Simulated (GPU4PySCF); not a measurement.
Zr(Cp)2(Me)2 (C12H16Zr), SMILES [CH3][Zr+2][CH3].c1cc[cH-]c1.c1cc[cH-]c1 (of its parts, which are bonded in the computed structure), neutral, multiplicity 1.

Geometry optimised at ωB97M-D3(BJ)/def2-TZVP. The spin state was assumed, not searched. The isomer is the one that the SMILES or the coordinates give; other isomers of the formula were not compared. The def2 effective core potentials stand for the cores of Zr; spin–orbit coupling is left out.

Method: TDDFT-M06-2X/def2-SVPD (GPU4PySCF).

Vertical excitations. 

### Question
List the lowest excited states. (Estimate from the structure and the level; the computed values follow.)

### Answer

| state | energy (eV) | λ (nm) | f | main pairs |
|---|---|---|---|---|
| S1 | 4.11 | 301 | 0.001 | HOMO−2→LUMO 56 %, HOMO−3→LUMO 38 % |
| S2 | 4.54 | 273 | 0.013 | HOMO−1→LUMO 93 % |
| S3 | 4.91 | 252 | 0.021 | HOMO→LUMO 96 % |
| S4 | 5.21 | 238 | 0.021 | HOMO−3→LUMO 56 %, HOMO−2→LUMO 39 % |
| S5 | 5.27 | 235 | 0.000 | HOMO−4→LUMO 92 % |
| S6 | 5.63 | 220 | 0.003 | HOMO−5→LUMO 93 % |
| S7 | 5.74 | 216 | 0.000 | HOMO−2→LUMO+6 34 %, HOMO−3→LUMO+6 21 %, HOMO−2→LUMO+3 12 %, HOMO−3→LUMO+3 7 % |
| S8 | 5.78 | 214 | 0.004 | HOMO−1→LUMO+6 52 %, HOMO−1→LUMO+3 19 % |
| S9 | 6.11 | 203 | 0.000 | HOMO→LUMO+5 78 % |
| S10 | 6.28 | 197 | 0.074 | HOMO−1→LUMO+1 25 %, HOMO→LUMO+3 13 %, HOMO−1→LUMO+7 13 %, HOMO→LUMO+6 13 % |
| S11 | 6.29 | 197 | 0.016 | HOMO−2→LUMO+7 32 %, HOMO−3→LUMO+7 21 %, HOMO−1→LUMO+7 9 % |
| S12 | 6.30 | 197 | 0.010 | HOMO−1→LUMO+7 46 %, HOMO−2→LUMO+7 12 % |
| T1 | 3.92 | 316 | 0 | HOMO−2→LUMO 58 %, HOMO−3→LUMO 35 % |
| T2 | 3.99 | 311 | 0 | HOMO−1→LUMO 90 % |
| T3 | 4.54 | 273 | 0 | HOMO→LUMO 95 % |
| T4 | 4.85 | 256 | 0 | HOMO−3→LUMO 59 %, HOMO−2→LUMO 35 % |
Triplets are in the Tamm–Dancoff approximation, which puts them higher than full response would, so one can lie above its singlet here.
